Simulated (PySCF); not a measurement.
Species: W(CO)6, C6O6W (singlet state).
Cartesian coordinates in Å at the PBE0-D3(BJ)/def2-SVP level; atoms count from 1:
```xyz
13
C6O6W angstrom
W      0.0029   -0.0042    0.0018
C     -0.0161   -0.0150    2.0741
O     -0.0304   -0.0209    3.2159
C      0.0196    0.0075   -2.0703
O      0.0295    0.0152   -3.2121
C      2.0754    0.0020    0.0203
O      3.2172    0.0053    0.0312
C     -2.0692   -0.0097   -0.0178
O     -3.2110   -0.0139   -0.0311
C      0.0024    2.0678    0.0120
O     -0.0001    3.2096    0.0177
C      0.0043   -2.0770   -0.0077
O      0.0061   -3.2187   -0.0118
```

Computed, not measured: PySCF 2.14.0, PBE0-D3(BJ)/def2-SVP geometry optimisation, gas phase, def2 core potentials past Kr.

Problem. Which atoms are bound to W1, and at what distances?

Solution. 6 atoms: C10 2.072 Å, C8 2.072 Å, C4 2.072 Å, C2 2.072 Å, C6 2.073 Å, C12 2.073 Å. The nearest atom not counted as bound is O11, at 3.21 Å (others tie with it).

Problem. List the angles at W1.

Solution. 
| angle | degrees | distance of the outer atoms (Å) |
| --- | --- | --- |
| C10–W1–C12 | 180.0 | 4.14 |
| C6–W1–C8 | 180.0 | 4.14 |
| C2–W1–C4 | 179.9 | 4.14 |
| C8–W1–C10 | 90.1 | 2.93 |
| C6–W1–C12 | 90.1 | 2.93 |
| C4–W1–C12 | 90.1 | 2.93 |
| C4–W1–C6 | 90.0 | 2.93 |
| C2–W1–C8 | 90.0 | 2.93 |
| C2–W1–C10 | 90.0 | 2.93 |
| C2–W1–C6 | 90.0 | 2.93 |
| C2–W1–C12 | 90.0 | 2.93 |
| C4–W1–C10 | 90.0 | 2.93 |
| C4–W1–C8 | 89.9 | 2.93 |
| C8–W1–C12 | 89.9 | 2.93 |
| C6–W1–C10 | 89.8 | 2.93 |

Problem. What is the shape at W1?

Solution. Octahedral: the three widest angles are 180.0°, 180.0° and 179.9°, the others run from 89.8° to 90.1°.

Problem. What are the other bond lengths?

Solution. C2–O3 and 5 like bonds 1.142 Å.

Problem. Give some angles away from the centre.

Solution. W1–C2–O3 179.8°.

Problem. What are the rotational constants (commonest isotopes, rigid rotor)?

Solution. A = 583.5, B = 582.9, C = 582.1 MHz: a spherical top.

Point group: Oh (tolerance 0.08 Å). Charge 0, singlet. No PBE0-D3(BJ)/def2-SVP frequencies stand behind this structure, so it isn't proved a minimum.

The PBE0-D3(BJ)/def2-SVP geometry optimisation behind this (13 atoms in its input) needed 6.3 min on one thread of Arm Neoverse N1, with a peak memory of 0.96 GiB. The host was shared, so the time is rough.
